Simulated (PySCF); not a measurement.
A series of related molecules.

All values: PBE0/pcSseg-1 (PySCF) at GFN2-xTB geometries, gas phase, one conformer each.

Task: Rank by HOMO–LUMO gap, highest first.
A. `O=CO[C@@H]1C[C@@]12C[C@@H]2S[SiH3]`
B. `OC[C@@H]1C[C@]12C[C@H]2S[SiH3]`
C. `C1[C@@H](NC)[C@@]21C[C@@H]2S[SiH3]`
D. `C=N[C@@H]1C[C@@]12C[C@H]2S[SiH3]`

Result: B (7.00 eV), A (6.77 eV), C (6.53 eV), D (5.88 eV).

Task: Rank by LUMO energy, highest first.
A. `[SiH3]S[C@@H]1C[C@@]21[C@H](O)C2`
B. `[SiH3]S[C@H]1[C@@]2([C@H](N=C)C2)C1`
C. `CN[C@@H]1C[C@@]12C[C@@H]2S[SiH3]`
D. `C1[C@]2([C@@H](C2)S[SiH3])[C@H]1S`

Result: C (0.35 eV), D (0.14 eV), A (0.02 eV), B (-0.59 eV).

Task: Rank by the highest IAO charge on any atom, highest value first.
A. `[SiH3]C[C@@H]1C[C@@]12C[C@@H]2S[SiH3]`
B. `CN[C@@H]1C[C@@]12C[C@@H]2S[SiH3]`
C. `[SiH3]O[C@@H]1C[C@@]12C[C@H]2S[SiH3]`
D. `[SiH3]S[C@H]1CC12CC2`

Result: C (+0.867 e), A (+0.603 e), D (+0.548 e), B (+0.533 e).

All values together:

| SMILES | change | formula | μ (D) | HOMO (eV) | LUMO (eV) | lowest IAO charge (e) | highest IAO charge (e) | lowest Hirshfeld charge (e) | highest Hirshfeld charge (e) |
| --- | --- | --- | --- | --- | --- | --- | --- | --- | --- |
| [SiH3]S[C@H]1CC12CC2 | parent | C5H10SSi | 1.69 | -6.70 | 0.31 | -0.290 (C) | +0.548 (Si) | -0.092 (S) | +0.293 (Si) |
| C=C[C@@H]1C[C@@]12C[C@H]2S[SiH3] | H on C replaced by vinyl | C7H12SSi | 1.87 | -6.71 | 0.24 | -0.329 (C) | +0.548 (Si) | -0.111 (C) | +0.292 (Si) |
| [SiH3]S[C@@H]1C[C@@]12C[C@@H]2S | H on C replaced by SH | C5H10S2Si | 2.25 | -6.80 | 0.14 | -0.286 (C) | +0.551 (Si) | -0.092 (S) | +0.296 (Si) |
| O=CO[C@@H]1C[C@@]12C[C@@H]2S[SiH3] | H on C replaced by OCHO | C6H10O2SSi | 1.94 | -6.84 | -0.07 | -0.449 (O) | +0.547 (Si) | -0.248 (O) | +0.293 (Si) |
| [SiH3]O[C@@H]1C[C@@]12C[C@H]2S[SiH3] | H on C replaced by OSiH3 | C5H12OSSi2 | 1.35 | -6.69 | 0.27 | -0.627 (O) | +0.867 (Si) | -0.208 (O) | +0.372 (Si) |
| C=N[C@@H]1C[C@@]12C[C@H]2S[SiH3] | H on C replaced by N=CH2 | C6H11NSSi | 2.86 | -6.46 | -0.59 | -0.286 (C) | +0.560 (Si) | -0.106 (S) | +0.275 (Si) |
| C#C[C@@H]1C[C@]12C[C@H]2S[SiH3] | H on C replaced by ethynyl | C7H10SSi | 1.24 | -6.85 | 0.21 | -0.288 (C) | +0.550 (Si) | -0.126 (C) | +0.295 (Si) |
| OC[C@@H]1C[C@]12C[C@H]2S[SiH3] | H on C replaced by CH2OH | C6H12OSSi | 0.55 | -6.78 | 0.22 | -0.549 (O) | +0.549 (Si) | -0.236 (O) | +0.295 (Si) |
| O[C@@H]1C[C@@]12C[C@H]2S[SiH3] | H on C replaced by OH | C5H10OSSi | 3.04 | -6.88 | 0.02 | -0.523 (O) | +0.557 (Si) | -0.221 (O) | +0.300 (Si) |
| C[C@@H]1C[C@]12C[C@@H]2S[SiH3] | H on C replaced by CH3 | C6H12SSi | 1.65 | -6.68 | 0.33 | -0.417 (C) | +0.548 (Si) | -0.115 (C) | +0.293 (Si) |
| CN[C@@H]1C[C@@]12C[C@@H]2S[SiH3] | H on C replaced by NHCH3 | C6H13NSSi | 1.77 | -6.19 | 0.35 | -0.398 (N) | +0.533 (Si) | -0.166 (N) | +0.291 (Si) |
| [SiH3]C[C@@H]1C[C@@]12C[C@@H]2S[SiH3] | H on C replaced by CH2SiH3 | C6H14SSi2 | 1.61 | -6.75 | 0.26 | -0.525 (C) | +0.603 (Si) | -0.152 (C) | +0.315 (Si) |

Conformers: `[SiH3:1][S:2][C@H:3]1[CH2:4][C:5]12[CH2:6][CH2:7]2` with Si1–S2–C3–C4 -159°; `[CH2:1]=[CH:2][C@@H:3]1[CH2:4][C@@:5]12[CH2:6][C@H:7]2[S:8][SiH3:9]` with C1–C2–C3–C4 -144°, C6–C7–S8–Si9 -75°; `[SiH3:1][S:2][C@@H:3]1[CH2:4][C@@:5]12[CH2:6][C@@H:7]2[SH:8]` with Si1–S2–C3–C4 -80°, C6–C7–S8–H -145°; `[O:1]=[CH:2][O:3][C@@H:4]1[CH2:5][C@@:6]12[CH2:7][C@@H:8]2[S:9][SiH3:10]` with O1–C2–O3–C4 -1°, C2–O3–C4–C5 142°, C7–C8–S9–Si10 -160°; `[SiH3:1][O:2][C@@H:3]1[CH2:4][C@@:5]12[CH2:6][C@H:7]2[S:8][SiH3:9]` with Si1–O2–C3–C4 -178°, C6–C7–S8–Si9 164°; `[CH2:1]=[N:2][C@@H:3]1[CH2:4][C@@:5]12[CH2:6][C@H:7]2[S:8][SiH3:9]` with C1–N2–C3–C4 -144°, C6–C7–S8–Si9 146°; `[CH:1]#[C:2][C@@H:3]1[CH2:4][C@:5]12[CH2:6][C@H:7]2[S:8][SiH3:9]` with C6–C7–S8–Si9 -77°; `[OH:1][CH2:2][C@@H:3]1[CH2:4][C@:5]12[CH2:6][C@H:7]2[S:8][SiH3:9]` with H–O1–C2–C3 56°, O1–C2–C3–C4 -86°, C6–C7–S8–Si9 160°; `[OH:1][C@@H:2]1[CH2:3][C@@:4]12[CH2:5][C@H:6]2[S:7][SiH3:8]` with H–O1–C2–C3 71°, C5–C6–S7–Si8 -75°; `[CH3:1][C@@H:2]1[CH2:3][C@:4]12[CH2:5][C@@H:6]2[S:7][SiH3:8]` with C5–C6–S7–Si8 -159°; `[CH3:1][NH:2][C@@H:3]1[CH2:4][C@@:5]12[CH2:6][C@@H:7]2[S:8][SiH3:9]` with C1–N2–C3–C4 -80°, C6–C7–S8–Si9 -17°; `[SiH3:1][CH2:2][C@@H:3]1[CH2:4][C@@:5]12[CH2:6][C@@H:7]2[S:8][SiH3:9]` with Si1–C2–C3–C4 157°, C6–C7–S8–Si9 -156°.

Task: Give the shifts from the parent, `[SiH3]S[C@H]1CC12CC2`.

Result: 
| SMILES | change in μ (D) | change in HOMO (eV) | change in LUMO (eV) |
| --- | --- | --- | --- |
| C=C[C@@H]1C[C@@]12C[C@H]2S[SiH3] | +0.18 | -0.01 | -0.07 |
| [SiH3]S[C@@H]1C[C@@]12C[C@@H]2S | +0.56 | -0.10 | -0.17 |
| O=CO[C@@H]1C[C@@]12C[C@@H]2S[SiH3] | +0.25 | -0.14 | -0.38 |
| [SiH3]O[C@@H]1C[C@@]12C[C@H]2S[SiH3] | -0.34 | +0.01 | -0.04 |
| C=N[C@@H]1C[C@@]12C[C@H]2S[SiH3] | +1.17 | +0.24 | -0.90 |
| C#C[C@@H]1C[C@]12C[C@H]2S[SiH3] | -0.45 | -0.15 | -0.10 |
| OC[C@@H]1C[C@]12C[C@H]2S[SiH3] | -1.14 | -0.08 | -0.09 |
| O[C@@H]1C[C@@]12C[C@H]2S[SiH3] | +1.35 | -0.18 | -0.29 |
| C[C@@H]1C[C@]12C[C@@H]2S[SiH3] | -0.04 | +0.02 | +0.02 |
| CN[C@@H]1C[C@@]12C[C@@H]2S[SiH3] | +0.08 | +0.51 | +0.04 |
| [SiH3]C[C@@H]1C[C@@]12C[C@@H]2S[SiH3] | -0.08 | -0.05 | -0.05 |

Cost: 12 timed runs behind this (PBE0/pcSseg-1 NMR shielding; inputs of 17 to 23 atoms) took 41 s to 1.8 min of wall time each (median 87 s), on one thread of Arm Neoverse N1 or Arm Neoverse V1. The hosts were shared, so the times are rough.
